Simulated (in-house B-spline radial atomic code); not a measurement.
## Ionising At25+ with different functionals

Computed with a radial B-spline atomic code at the basis-set limit: scalar-relativistic (spin-free X2C) Hamiltonian, Fermi nucleus of rms radius 5.53912 fm, spin-polarised at highest spin, spherical fractional occupations for the functionals. The ionisation energy is the difference of two self-consistent energies, [Kr] 4d10 4f14 → [Kr] 4d10 4f13, without Breit or QED terms; ε is the level of the shell that loses the electron (its least bound occupied spin orbital). There is no spin-orbit coupling in this Hamiltonian.

Hybrids are left out here: with spherical fractional occupations of an open shell their exact exchange keeps a self-interaction that integer-occupation calculations don't have.

```tsv
method	rung	ΔSCF (eV)	-ε(4f) (eV)
LDA PW92	LDA	843.52	817.58
LDA exchange-only	LDA	840.71	814.80
BLYP	GGA	842.77	816.84
BP86	GGA	843.24	817.29
SCAN	meta-GGA	844.06	818.30
```

How do they compare with the NIST value?

NIST lists 790 eV ± 40 (tabulated theory, ground level to ground level). Errors run from +50.71 to +54.06 eV; all lie within about twice that uncertainty, so the table can't rank the methods.

Time and hardware: 5 timed runs behind this took 0.21 to 0.47 s of wall time each (median 0.23 s), on one thread (processor not recorded).
